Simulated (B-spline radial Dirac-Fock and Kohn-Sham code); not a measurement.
# Atomic SCF run for Pu

ΔSCF core binding energies without Breit or QED terms, calculated with a radial finite-basis atomic code. Keys: rel is the Hamiltonian (dirac, or spin-free x2c and nr, where L3 and M5 stand for the whole 2p and 3d shells), method is hf or an exchange,correlation pair (spin-unpolarised, also for the hole states), nuc the nuclear model, radius_factor scales its radius, rmax is the box in bohr, h the logarithmic mesh step, order the B-spline order, points the quadrature points per cell, c_factor scales the speed of light, and damp, ndamp, maxit and tol steer the iteration. The run stops when the commutator error falls below 10·tol·max(1, Z/10), or the numerical noise floor, and the energy has settled to about 1e-8 Ha; the virial ratio is −V/T.

Input (task.json):

```json
{"items": [{"Z": 94, "q": 0, "cfg": [[1, 0, 2], [2, 0, 2], [2, 1, 6], [3, 0, 2], [3, 1, 6], [3, 2, 10], [4, 0, 2], [4, 1, 6], [4, 2, 10], [4, 3, 14], [5, 0, 2], [5, 1, 6], [5, 2, 10], [5, 3, 6], [6, 0, 2], [6, 1, 6], [7, 0, 2]], "A": 244, "rrms": 5.8948, "do": "settings", "holes": ["K", "L3", "M5"],
  "settings": [{"rel": "dirac", "method": "hf", "nuc": "fermi", "radius_factor": 1.0, "rmax": 45.0, "h": 0.4, "order": 8, "points": 10, "c_factor": 1.0, "maxit": 60, "damp": 0.5, "ndamp": 3, "tol": 1e-08}]}]}
```

Command: `python xray2_run.py task.json out`

Ground-state iterations:

```
iter   energy (Ha)        error
   1   -29643.14898766  4.98e+00
   2   -29650.38442813  7.21e-01
   3   -29655.24017620  1.89e-01
   4   -29655.71721208  6.62e-02
   5   -29655.80376978  3.16e-02
   6   -29655.81412219  8.88e-03
   7   -29655.81553687  4.09e-03
   8   -29655.81611758  2.20e-03
   9   -29655.81625583  2.67e-04
  10   -29655.81625871  5.58e-05
  11   -29655.81625887  1.53e-05
  12   -29655.81625887  8.28e-07
```

The ground state converged in 12 iterations, with total energy -29655.81626 Ha, virial ratio 1.80879 and highest orbital energy -5.14 eV. ΔSCF binding energies: K (1s) 122578.1 eV, L3 (2p3/2) 18121.4 eV, M5 (3d5/2) 3787.9 eV.
